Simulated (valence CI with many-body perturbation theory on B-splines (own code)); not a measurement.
## Questions on Rf LXXIII

Calculated by valence CI with perturbative core correlation (CI+MBPT): four valence electrons over a frozen Dirac-Fock core [Ar] 3d10, radial functions for each j: 11 s, 11 p, 10 d, 8 f, 5 g, 2 h, with the one-electron correlation potential Σ1, the two-electron term Σ2, the three-electron term Σ3, Breit, model QED; selected CI, second order for the rest, scaled by the run's own slope (own B-spline code, finite nucleus).

The last digits are not significant, and no measured levels were compared; by estimate large intervals hold to a few tenths of a per cent, small ones and those within an open d or f shell to about a per cent. Among the levels kept, up to 610 cm⁻¹ of a level comes from second order outside the variational space, and about a tenth of that is noise between levels of different J, which matters for small intervals.

Levels are named by their leading jj configuration (3d3/2^4 stands for four electrons in 3d with j = 3/2), which in mixed levels can hold well under half, so a name can repeat and another be missing.

Rates and lifetimes use the calculated energies. Strong lines usually hold to 10 to 20 %, long lifetimes can be off by a factor of two.

Task: What is the ground level?

Result: (4s^2 4p1/2^2) J=0, composition 68 % 4s²4p² ³P + 32 % 4s²4p² ¹S.

Task: Where does the other parity begin?

Result: At (4s 4p1/2^2 4p3/2) J=2, 796.8 eV.

Task: What is the ionisation energy?

Result: 6101.4 eV; NIST lists 6100 ± 70 eV (theoretical).

Task: Name the longest-lived excited levels whose lifetime is computed, and their main decay.

Result: (4s^2 4p1/2 4p3/2) J=2 at 617.6 eV lives 4.32 ns, mostly by E2 to (4s^2 4p1/2^2) J=0; (4s^2 4p1/2 4p3/2) J=1 at 611.1 eV lives 774 ps, mostly by M1 to (4s^2 4p1/2^2) J=0.

Task: How well does LS coupling describe the low levels?

Result: Among the lowest 20 levels the leading LS term, summed over configurations, holds 54 % on average. For single configurations the figures are 53 % in LS and 99 % in jj coupling. Terms mix most in the J = 2 level at 1205.5 eV, where the leading one holds 26 %.

The run behind this took 2.5 min of wall time on one thread of Arm Neoverse V1. The host was shared, so the time is rough.
